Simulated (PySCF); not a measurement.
# A survey of ¹⁵N NMR shifts

- NMR shieldings at PBE0/pcSseg-1/GIAO
- coordinates at the GFN2-xTB level
- code: PySCF 2.14
- single conformer, relativity neglected, gas phase, fast rotation and ring inversion assumed for equivalent nuclei

Shieldings were converted by a linear fit to measured shifts: ¹⁵N: δ = -148.07 − 0.921σ (rms 6.3 ppm, 71 shifts vs CH3NO2, solution or neat liquid). A few per cent of atoms miss by over 2 rms, more outside the fitted compound classes.

Q: Give the ¹⁵N shifts of `Cc1[nH]ncp1`, `FC(F)(F)C1=NN([SiH3])CC1`.

A: 
```
                                                           compound                             environment  δ (ppm)
                               [CH3:1][c:2]1[nH:3][n:4][cH:5][p:6]1  N4: pyridine-type nitrogen of an azole    -50.0
                               [CH3:1][c:2]1[nH:3][n:4][cH:5][p:6]1          N3: pyrrole-type ring nitrogen   -171.6
[F:1][C:2]([F:3])([F:4])[C:5]1=[N:6][N:7]([SiH3:8])[CH2:9][CH2:10]1                      N6: imine nitrogen    -17.8
[F:1][C:2]([F:3])([F:4])[C:5]1=[N:6][N:7]([SiH3:8])[CH2:9][CH2:10]1           N7: nitrogen bonded to O or N   -266.9
```

Q: Match the shifts -15.7, -99.8, -375.9 ppm to `C=CC[Si@H](S)N[SiH3]`, `C#C/C=N\C=C`, `CC=C=CC#N`.

A: -15.7: C#C/C=N\C=C (imine nitrogen); -99.8: CC=C=CC#N (nitrile nitrogen); -375.9: C=CC[Si@H](S)N[SiH3] (nitrogen bonded to 2 Si, H).

Time and hardware: 5 timed runs behind this (PBE0/pcSseg-1 NMR shielding; inputs of 11 to 18 atoms) took 9.2 to 47 s of wall time each (median 30 s), on one thread of various AMD EPYC, Arm Neoverse and Intel Xeon processors (where recorded). Some hosts were shared, so the times are rough.
